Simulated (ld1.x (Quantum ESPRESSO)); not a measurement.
## What one change does to a pseudopotential (plutonium (Pu), TM)

```json
{
  "Element": "Pu (Z = 94)",
  "Generator": "ld1.x (Quantum ESPRESSO) 7.5",
  "Type": "norm-conserving Troullier–Martins (Kleinman–Bylander form)",
  "Functional": "Wu–Cohen",
  "Relativity": "scalar-relativistic",
  "Frozen core": "[Xe] 4f14 5d10",
  "Valence charge": "16",
  "Reference configuration": "5f6 6s2 6p6 6d0 7s0 7p0 (charge +2)",
  "Partial waves": "6s (bound): rc 1.70 bohr; 6p (bound): rc 1.75 bohr; 6d (bound, empty): rc 2.75 bohr; 5f (bound): rc 1.75 bohr",
  "Local potential": "all-electron potential smoothed inside 2.05 bohr (lloc = -1)",
  "Core correction": "a·sin(br)/r model core, default radius (core density twice the valence density)"
}
```

Change: wave 5f (bound): rc 1.75 bohr becomes 5f (bound): rc 2.08 bohr.

Cutoffs: the cutoffs (Ry, on a coarse ladder) from which the occupation-weighted sum of valence levels, in a spherical-Bessel basis at the reference potential, stays within 10 and 1 mRy of its value at 400 Ry; they do not see the model core or the augmentation charge, which bear on the density cutoff. Errors are all-electron minus pseudo energies relative to the spin-unpolarised reference configuration.

What does the change do?

The potential gets softer (100 Ry and 110 Ry → 80 Ry and 110 Ry); of the 7 tests that both files solve, the error grows in 1 and shrinks in 3 by more than 15 % and 0.3 meV (median size 28.3 → 28.1 meV); neither file shows a bound ghost. A larger radius leaves more room for a smooth pseudo-wave, so fewer plane waves are needed.

| quantity | base | changed |
| --- | --- | --- |
| cutoff, loose | 100 Ry | 80 Ry |
| cutoff, tight | 110 Ry | 110 Ry |
| loose cutoff by channel (10 mRy a level) | s 45 Ry, p 25 Ry, f 90 Ry | s 45 Ry, p 25 Ry, f 70 Ry |
| bound ghosts | none | none |
| error for 5f6 6s2 6p6 6d0 7s2 7p0, meV [ΔE -17.93 eV] | -40 | -40 |
| error for 5f6 6s2 6p6 6d0 7s1 7p0, meV [ΔE -11.60 eV] | -28 | -28 |
| error for 5f5 6s2 6p6 6d0 7s0 7p0, meV [ΔE 21.68 eV] | +8.6 | +41 |
| error for 5f7 6s2 6p6 6d0 7s0 7p0, meV [ΔE -9.62 eV] | -44 | -36 |
| error for 5f5 6s2 6p6 6d0 7s2 7p0, meV [ΔE -10.76 eV] | -54 | -17 |
| error for 5f6 6s2 6p6 6d1 7s1 7p0, meV [ΔE -15.36 eV] | -18 | -15 |
| error for 5f6 6s2 6p6 6d0 7s1 7p1, meV [ΔE -14.87 eV] | -8.7 | -8.3 |
| s: phases at 3.01 bohr within 0.05 rad from the reference energy up to (Ry; the scan ends near 5) | 3.6 | 3.6 |
| p: phases at 3.01 bohr within 0.05 rad from the reference energy up to (Ry; the scan ends near 5) | -0.0 | -0.0 |
| d: phases at 3.01 bohr within 0.05 rad from the reference energy up to (Ry; the scan ends near 5) | 1.4 | 1.4 |
| f: phases at 3.01 bohr within 0.05 rad from the reference energy up to (Ry; the scan ends near 5) | 0.5 | 0.4 |

Of two timed runs behind this, the shorter took 3.2 s of wall time and the longer 3.3 s, on one thread (processor not recorded).
